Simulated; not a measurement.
Problem. These are the eigenvalues of the occupied orbitals of an atom or ion with whole-number occupations (Ry). All-electron calculation, Dirac Kohn-Sham, PBEsol, spin-unpolarised, spherical densities, point nucleus. Program: a radial shooting solver on a logarithmic mesh with Libxc functionals.

| orbital | eigenvalue |
|---|---|
| 1s1/2 | -11021.83 |
| 2s1/2 | -2144.289 |
| 2p1/2 | -2072.752 |
| 2p3/2 | -1595.266 |
| 3s1/2 | -558.3777 |
| 3p1/2 | -526.1835 |
| 3p3/2 | -413.1993 |
| 3d3/2 | -365.0091 |
| 3d5/2 | -343.7020 |
| 4s1/2 | -150.5128 |
| 4p1/2 | -135.6495 |
| 4p3/2 | -104.6978 |
| 4d3/2 | -81.96989 |
| 4d5/2 | -76.55621 |
| 4f5/2 | -46.59424 |
| 4f7/2 | -45.07246 |
| 5s1/2 | -35.13674 |
| 5p1/2 | -28.95622 |
| 5p3/2 | -20.78742 |
| 5d3/2 | -11.93776 |
| 5d5/2 | -10.74357 |
| 6s1/2 | -5.19877 |
| 6p1/2 | -3.36369 |
| 6p3/2 | -2.14509 |
| 5f5/2 | -1.02570 |
| 5f7/2 | -0.85408 |
| 7s1/2 | -0.72047 |

Which element is it, and in what charge state? The configuration may be excited. Open shells, if any, fill j = l - 1/2 first.

Solution. Z = 102, nobelium, charge +1: No+ in [Rn] 5f14 7s1. The list shows which subshells hold electrons but not how many an open one holds; the 1s level, -5510.9 hartree, gives Z - s = 105.0 by -(Z - s)^2/2, which with screening and relativity narrows Z to a few neighbours, and the depths of the outer levels then fix element, charge and occupations together.

Time and hardware: the calculation behind this needed 0.23 s of wall time on one thread (processor not recorded).
